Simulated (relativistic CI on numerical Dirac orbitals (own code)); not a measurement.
# Level scheme of Rg³²⁺

These numbers are calculated, not measured: Dirac-Coulomb-Breit CI, separate exchange-only KLI orbitals for each configuration, model QED (radiative potential, 1s self-energy scaled to tabulated hydrogen-like ionisation energies up to Z = 110 and extrapolated), unscaled Slater integrals (own radial code, finite nucleus).

CI space (outside the closed core [Kr] 4d10 4f14): 5s2 5p6 5d10 5f, 5s2 5p6 5d10 6s, 5s2 5p6 5d10 6p, 5s2 5p6 5d10 5g, 5s2 5p6 5d9 5f2, 5s2 5p6 5d9 5f 6s, 5s2 5p6 5d10 6d, 5s2 5p6 5d9 5f 5g, 5s2 5p5 5d10 5f2, 5s2 5p6 5d10 7s, 5s2 5p6 5d10 6f, 5s2 5p6 5d9 5f 6p, 5s2 5p6 5d10 7p, 5s2 5p5 5d10 5f 5g, 5s2 5p6 5d10 6g, 5s 5p6 5d10 5f2, 5s2 5p6 5d10 7d, 5s2 5p5 5d10 5f 6s, 5s2 5p6 5d10 8s. Double excitations out of closed p, d and f shells are left out; levels of such configurations are missing from the list, as are those of other unlisted configurations, and high levels can miss mixing partners.

The lowest level is 5s2 5p6 5d10 5f 2F°_5/2, with 100 % of that term; Hund's rules for 5s2 5p6 5d10 5f give 2F° with J = 5/2, in agreement.

| No. | Configuration | Term | J | E (eV) | % | Next component (%) | jj configuration (%) |
| --- | --- | --- | --- | --- | --- | --- | --- |
| 1 | 5s2 5p6 5d10 5f | 2F° | 5/2 | 0.000 | 100 |  | 5f5/2 (100) |
| 2 | 5s2 5p6 5d10 5f | 2F° | 7/2 | 8.459 | 100 |  | 5f7/2 (100) |
| 3 | 5s2 5p6 5d10 6s | 2S | 1/2 | 23.191 | 99 |  | 6s (99) |
| 4 | 5s2 5p6 5d10 6p | 2P° | 1/2 | 74.558 | 99 | 1 5s2 5p6 5d9 5f 6s 2P° | 6p1/2 (99) |
| 5 | 5s2 5p6 5d10 6p | 2P° | 3/2 | 160.028 | 99 | 1 5s2 5p6 5d9 5f 6s 2P° | 6p3/2 (99) |
| 6 | 5s2 5p6 5d9 5f2 | 4F | 5/2 | 193.053 | 41 | 26 4G | 5d5/2^5 5f5/2^2 (96) |
| 7 | 5s2 5p6 5d9 5f2 | 4F | 3/2 | 193.135 | 87 | 9 2D | 5d5/2^5 5f5/2^2 (90) |
| 8 | 5s2 5p6 5d9 5f2 | 4G | 7/2 | 195.037 | 36 | 23 2F | 5d5/2^5 5f5/2^2 (92) |
| 9 | 5s2 5p6 5d9 5f2 | 2K | 13/2 | 196.785 | 44 | 34 4K | 5d5/2^5 5f5/2^2 (99) |
| 10 | 5s2 5p6 5d9 5f2 | 4H | 9/2 | 197.475 | 32 | 26 2G | 5d5/2^5 5f5/2^2 (96) |
| 11 | 5s2 5p6 5d9 5f2 | 4G | 5/2 | 197.655 | 25 | 24 4F | 5d5/2^5 5f5/2^2 (92) |
| 12 | 5s2 5p6 5d9 5f2 | 4I | 11/2 | 198.825 | 32 | 24 2I | 5d5/2^5 5f5/2^2 (98) |
| 13 | 5s2 5p6 5d9 5f2 | 4D | 3/2 | 199.614 | 39 | 20 4F | 5d5/2^5 5f5/2^2 (89) |
| 14 | 5s2 5p6 5d9 5f2 | 4G | 7/2 | 200.118 | 34 | 20 4F | 5d5/2^5 5f5/2^2 (88) |
| 15 | 5s2 5p6 5d9 5f2 | 4F | 7/2 | 200.528 | 34 | 26 4D | 5d5/2^5 5f5/2 5f7/2 (93) |
| 16 | 5s2 5p6 5d9 5f2 | 4P | 1/2 | 201.121 | 58 | 26 4D | 5d5/2^5 5f5/2^2 (86) |
| 17 | 5s2 5p6 5d9 5f2 | 2H | 9/2 | 202.002 | 24 | 21 4H | 5d5/2^5 5f5/2^2 (77) |
| 18 | 5s2 5p6 5d9 5f2 | 4F | 9/2 | 202.391 | 39 | 25 4G | 5d5/2^5 5f5/2 5f7/2 (74) |
| 19 | 5s2 5p6 5d9 5f2 | 4K | 15/2 | 203.323 | 72 | 23 2K | 5d5/2^5 5f5/2 5f7/2 (100) |
| 20 | 5s2 5p6 5d9 5f2 | 4F | 5/2 | 203.335 | 40 | 37 2F | 5d5/2^5 5f5/2 5f7/2 (90) |
| 21 | 5s2 5p6 5d9 5f2 | 4D | 7/2 | 203.778 | 38 | 37 2G | 5d5/2^5 5f5/2 5f7/2 (87) |
| 22 | 5s2 5p6 5d9 5f2 | 4H | 11/2 | 204.243 | 48 | 37 4G | 5d5/2^5 5f5/2 5f7/2 (97) |
| 23 | 5s2 5p6 5d9 5f2 | 4H | 13/2 | 205.091 | 44 | 31 2I | 5d5/2^5 5f5/2 5f7/2 (97) |
| 24 | 5s2 5p6 5d9 5f2 | 4D | 5/2 | 205.650 | 28 | 28 2F | 5d5/2^5 5f5/2 5f7/2 (71) |
| 25 | 5s2 5p6 5d9 5f2 | 2L | 17/2 | 205.748 | 59 | 41 4K | 5d5/2^5 5f5/2 5f7/2 (91) |
| 26 | 5s2 5p6 5d9 5f2 | 2G | 7/2 | 205.882 | 33 | 32 5s2 5p6 5d10 5g 2G | 5d5/2^5 5f5/2 5f7/2 (64) |
| 27 | 5s2 5p6 5d9 5f2 | 2H | 9/2 | 206.041 | 48 | 27 2G | 5d5/2^5 5f5/2 5f7/2 (93) |
| 28 | 5s2 5p6 5d9 5f2 | 4D | 5/2 | 206.921 | 36 | 20 2D | 5d5/2^5 5f5/2^2 (56) |
| 29 | 5s2 5p6 5d9 5f2 | 4G | 9/2 | 206.967 | 48 | 22 2H | 5d5/2^5 5f5/2 5f7/2 (93) |
| 30 | 5s2 5p6 5d9 5f2 | 2D | 3/2 | 207.015 | 63 | 13 2P | 5d5/2^5 5f5/2 5f7/2 (92) |
| 31 | 5s2 5p6 5d9 5f2 | 4I | 13/2 | 207.056 | 43 | 27 2K | 5d5/2^5 5f5/2 5f7/2 (100) |
| 32 | 5s2 5p6 5d9 5f2 | 2H | 11/2 | 207.195 | 32 | 25 2I | 5d5/2^5 5f5/2 5f7/2 (98) |
| 33 | 5s2 5p6 5d9 5f2 | 4D | 1/2 | 207.584 | 43 | 39 2P | 5d5/2^5 5f5/2 5f7/2 (96) |
| 34 | 5s2 5p6 5d9 5f2 | 2F | 7/2 | 208.121 | 25 | 22 2G | 5d5/2^5 5f5/2 5f7/2 (72) |
| 35 | 5s2 5p6 5d9 5f2 | 4P | 3/2 | 209.226 | 40 | 32 2D | 5d5/2^5 5f5/2 5f7/2 (93) |
| 36 | 5s2 5p6 5d10 5g | 2G | 9/2 | 209.439 | 50 | 23 5s2 5p6 5d9 5f2 2G | 5g9/2 (50) |
| 37 | 5s2 5p6 5d9 5f2 | 4H | 11/2 | 209.728 | 54 | 18 4G | 5d5/2^5 5f5/2 5f7/2 (95) |
| 38 | 5s2 5p6 5d9 5f2 | 2G | 9/2 | 210.530 | 36 | 36 2H | 5d5/2^5 5f5/2 5f7/2 (88) |
| 39 | 5s2 5p6 5d9 5f2 | 2G | 7/2 | 211.238 | 22 | 20 4D | 5d5/2^5 5f5/2 5f7/2 (77) |
| 40 | 5s2 5p6 5d9 5f2 | 4I | 15/2 | 211.615 | 51 | 41 2K | 5d5/2^5 5f5/2 5f7/2 (72) |
| 41 | 5s2 5p6 5d9 5f2 | 4K | 17/2 | 211.793 | 59 | 41 2L | 5d5/2^5 5f7/2^2 (91) |
| 42 | 5s2 5p6 5d9 5f2 | 2D | 5/2 | 212.010 | 35 | 24 4P | 5d5/2^5 5f5/2 5f7/2 (74) |
| 43 | 5s2 5p6 5d9 5f2 | 2I | 13/2 | 212.235 | 55 | 34 4H | 5d5/2^5 5f5/2 5f7/2 (56) |
| 44 | 5s2 5p6 5d9 5f2 | 2F | 7/2 | 212.595 | 45 | 16 4D | 5d5/2^5 5f7/2^2 (64) |
| 45 | 5s2 5p6 5d9 5f2 | 4F | 9/2 | 212.890 | 39 | 31 2G | 5d5/2^5 5f5/2 5f7/2 (86) |
| 46 | 5s2 5p6 5d9 5f2 | 2H | 11/2 | 213.416 | 47 | 23 2I | 5d5/2^5 5f5/2 5f7/2 (74) |
| 47 | 5s2 5p6 5d9 5f2 | 4F | 7/2 | 213.694 | 44 | 36 2F | 5d5/2^5 5f5/2 5f7/2 (72) |
| 48 | 5s2 5p6 5d9 5f2 | 2P | 3/2 | 214.122 | 28 | 24 4D | 5d5/2^5 5f5/2 5f7/2 (93) |
| 49 | 5s2 5p6 5d9 5f2 | 4H | 13/2 | 214.539 | 47 | 40 2I | 5d5/2^5 5f7/2^2 (66) |
| 50 | 5s2 5p6 5d9 5f2 | 2H | 11/2 | 214.602 | 52 | 33 4G | 5d5/2^5 5f7/2^2 (96) |
| 51 | 5s2 5p6 5d9 5f2 | 2F | 5/2 | 214.704 | 47 | 22 4P | 5d5/2^5 5f5/2 5f7/2 (92) |
| 52 | 5s2 5p6 5d9 5f2 | 2P | 1/2 | 214.718 | 41 | 28 2S | 5d5/2^5 5f5/2 5f7/2 (81) |
| 53 | 5s2 5p6 5d9 5f2 | 4G | 5/2 | 215.853 | 41 | 25 2D | 5d5/2^5 5f5/2 5f7/2 (63) |
| 54 | 5s2 5p6 5d9 5f 6s | 4P° | 1/2 | 216.097 | 89 | 8 2P° | 5d5/2^5 5f5/2 6s (99) |
| 55 | 5s2 5p6 5d9 5f2 | 2P | 3/2 | 216.422 | 43 | 31 2D | 5d5/2^5 5f7/2^2 (92) |
| 56 | 5s2 5p6 5d9 5f2 | 2K | 15/2 | 216.754 | 57 | 28 4I | 5d5/2^5 5f7/2^2 (72) |
| 57 | 5s2 5p6 5d9 5f2 | 2D | 5/2 | 217.097 | 44 | 25 4P | 5d5/2^5 5f7/2^2 (84) |
| 58 | 5s2 5p6 5d9 5f2 | 2H | 11/2 | 217.256 | 49 | 30 2I | 5d5/2^5 5f7/2^2 (71) |
| 59 | 5s2 5p6 5d9 5f2 | 2G | 9/2 | 218.512 | 42 | 23 4F | 5d5/2^5 5f7/2^2 (70) |
| 60 | 5s2 5p6 5d9 5f 6s | 4P° | 3/2 | 218.686 | 68 | 21 4D° | 5d5/2^5 5f5/2 6s (91) |
| 61 | 5s2 5p6 5d9 5f2 | 4F | 3/2 | 220.158 | 32 | 28 2P | 5d5/2^5 5f5/2 5f7/2 (55) |
| 62 | 5s2 5p6 5d9 5f 6s | 2P° | 1/2 | 220.333 | 70 | 27 4D° | 5d5/2^5 5f5/2 6s (95) |
| 63 | 5s2 5p6 5d9 5f2 | 2I | 13/2 | 221.452 | 46 | 37 4H | 5d5/2^5 5f7/2^2 (87) |
| 64 | 5s2 5p6 5d9 5f2 | 2G | 9/2 | 221.495 | 47 | 39 4F | 5d5/2^5 5f7/2^2 (96) |
| 65 | 5s2 5p6 5d9 5f2 | 2F | 7/2 | 221.580 | 47 | 20 2G | 5d5/2^5 5f7/2^2 (93) |
| 66 | 5s2 5p6 5d9 5f 6s | 4H° | 11/2 | 222.243 | 48 | 47 2H° | 5d5/2^5 5f5/2 6s (98) |
| 67 | 5s2 5p6 5d9 5f 6s | 4D° | 5/2 | 222.309 | 48 | 22 4F° | 5d5/2^5 5f5/2 6s (94) |
| 68 | 5s2 5p6 5d9 5f 6s | 2H° | 9/2 | 222.761 | 51 | 40 4H° | 5d5/2^5 5f5/2 6s (100) |
| 69 | 5s2 5p6 5d9 5f2 | 2P | 1/2 | 223.005 | 57 | 20 2S | 5d5/2^5 5f7/2^2 (91) |
| 70 | 5s2 5p6 5d9 5f2 | 4H | 7/2 | 223.277 | 37 | 27 2G | 5d3/2^3 5d5/2^6 5f5/2^2 (54) |

Energies count from the lowest computed level; ° marks odd parity. Filled j subshells are mostly left out of the jj labels.

The mean weight of the leading LS term, summed over parents, in these 70 levels is 49 %, and that of the leading jj configuration (from the same eigenvectors) 86 %, so jj coupling describes them better and the LS labels are nominal.

At this charge transitions that keep the count of f electrons are usually good to a few per cent. Terms inside the open d or f shell come out 10 to 20 % too wide with unscaled integrals. Levels that differ in their count of f electrons can be misplaced by several ten thousand cm⁻¹, since the correlation energy of f electrons is missing or only estimated; rates across such gaps can be off by orders of magnitude.

LS names give the leading component of a level, which can be under half, so a name can repeat, a term be missing and a line seem to break the LS rules.

The calculation behind this needed 2 s of wall time on one thread of Arm Neoverse V2. The host was shared with other jobs.
